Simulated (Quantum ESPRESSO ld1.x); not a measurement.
Results of a calculation; reference values are marked as such.
Question: The mean radii <r> (bohr) of the occupied orbitals of an atom or ion are listed with their occupations. Level of theory: scalar-relativistic Kohn-Sham, LDA (Slater exchange, Perdew-Zunger correlation), spin-polarised, spherical densities, point nucleus (ld1.x of Quantum ESPRESSO 7.5).

| orbital | occ. | <r> |
|---|---|---|
| 1s up | 1 | 0.01364 |
| 1s down | 1 | 0.01364 |
| 2s up | 1 | 0.05705 |
| 2s down | 1 | 0.05701 |
| 2p up | 3 | 0.05310 |
| 2p down | 3 | 0.05305 |
| 3s up | 1 | 0.1422 |
| 3s down | 1 | 0.1424 |
| 3p up | 3 | 0.1445 |
| 3p down | 3 | 0.1447 |
| 3d up | 5 | 0.1296 |

Name the element and its charge. Open shells, if any, are filled with parallel spins first.

Answer: Z = 92, uranium, charge +69: U69+ in [Ar] 3d5. The 1s radius gives Z: for a bare nucleus <r> = (2 gamma + 1)/(2Z) with gamma = sqrt(1 - (Z/c)^2), 0.01349 bohr for Z = 92, and screening makes it slightly larger (0.01364 here). The occupations add up to 23, and the charge is Z minus that.

Time and hardware: the calculation behind this took 0.66 s (wall time) on one thread (processor not recorded).
